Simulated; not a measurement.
Species: As+. Configuration: [Ar] 3d10 4s1 4p2 5p1 (not the ground configuration).

Method: scalar-relativistic Kohn-Sham, LDA (Slater exchange, Perdew-Zunger correlation), spin-polarised, spherical densities, point nucleus; open shells are filled with parallel spins first; computed with a radial shooting solver on a logarithmic mesh with Libxc functionals.

Energy parts (Ry):
total: -4513.36437
kinetic: 4598.73626
electron-nucleus: -10847.10956
Hartree: 1895.15203
exchange-correlation: -160.14310

Orbitals (lengths in bohr, moments of r in powers of bohr; r(max) is where P^2 peaks):
orbital,occ.,eigenvalue (Ry),<r^2>,r(max)
1s up,1,-861.1429,0.002794,0.02978
1s down,1,-861.1256,0.002794,0.02978
2s up,1,-110.3715,0.04864,0.1703
2s down,1,-110.3618,0.04864,0.1703
2p up,3,-97.04470,0.03853,0.1363
2p down,3,-97.03182,0.03853,0.1363
3s up,1,-15.20861,0.4146,0.5222
3s down,1,-15.18731,0.4136,0.5222
3p up,3,-11.08727,0.4495,0.5210
3p down,3,-11.06215,0.4472,0.5210
3d up,5,-4.28617,0.5805,0.4752
3d down,5,-4.24605,0.5642,0.4747
4s up,1,-2.23839,3.660,1.560
4s down,0,-1.98123,3.674,1.538
4p up,2,-1.43676,5.168,1.804
4p down,0,-1.18132,5.484,1.798
4d up,0,-0.49423,15.54,2.878
4d down,0,-0.33966,22.91,3.464
4f up,0,-0.14785,70.25,6.930
4f down,0,-0.11022,109.0,8.567
5s up,0,-0.57097,24.12,4.230
5s down,0,-0.46673,27.73,4.449
5p up,1,-0.40244,35.39,5.199
5p down,0,-0.32062,42.99,5.632
6p up,0,-0.14865,133.5,10.64
6p down,0,-0.12663,167.5,11.90

The highest occupied level is 5p up at -5.476 eV. The configuration is held as typed, so some empty levels lie below it. Spin moment in Bohr magnetons: 4.

The calculation behind this took 0.22 s (wall time) on one thread (processor not recorded).
